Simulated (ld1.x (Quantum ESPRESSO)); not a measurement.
# An all-electron radial function and its pseudo partner (Am (Z = 95))

Columns: radius, all-electron u(r) and pseudo u(r) of the 6p shell (level -23.03 eV) of americium in the configuration [Xe] 4f14 5d10 5f7 6s2 6p6 6d0 7s2 7p0; LDA (PZ), scalar-relativistic, TM semilocal scheme, ld1.x (Quantum ESPRESSO) 7.5.

```tsv
r (bohr)	all-electron	pseudo
0.182	0.1138	0.0208
0.365	0.0236	0.0832
0.548	-0.4632	0.1855
0.730	-0.2589	0.3228
0.912	0.1980	0.4851
1.095	0.5808	0.6520
1.277	0.8027	0.7895
1.460	0.8877	0.8673
1.642	0.8797	0.8719
1.825	0.8179	0.8169
2.007	0.7307	0.7307
2.190	0.6348	0.6348
2.372	0.5414	0.5414
2.555	0.4549	0.4549
2.738	0.3782	0.3782
2.920	0.3123	0.3123
3.102	0.2563	0.2563
3.285	0.2092	0.2092
3.468	0.1700	0.1700
3.650	0.1378	0.1378
3.832	0.1115	0.1115
4.015	0.0899	0.0899
4.198	0.0723	0.0723
4.380	0.0582	0.0582
4.562	0.0467	0.0467
4.745	0.0374	0.0374
```

Task: How many radial nodes do the two functions have?

Result: The all-electron 6p function has n − l − 1 = 4 (the table is too coarse to show those close to the nucleus); the pseudo-wave has 0, since the states of the same l below it are removed with the core.

Task: At about which radius was the pseudo-wave matched?

Result: 2.10 bohr, where the columns begin to agree (steps of 0.18 bohr).

Task: Is the pseudo-wave norm-conserving?

Result: Yes: the TM semilocal scheme keeps the norm inside the radius equal to the all-electron one, which fixes the energy derivative of the logarithmic derivative at the level.

The run behind this needed 2.8 s of wall time on one thread (processor not recorded).
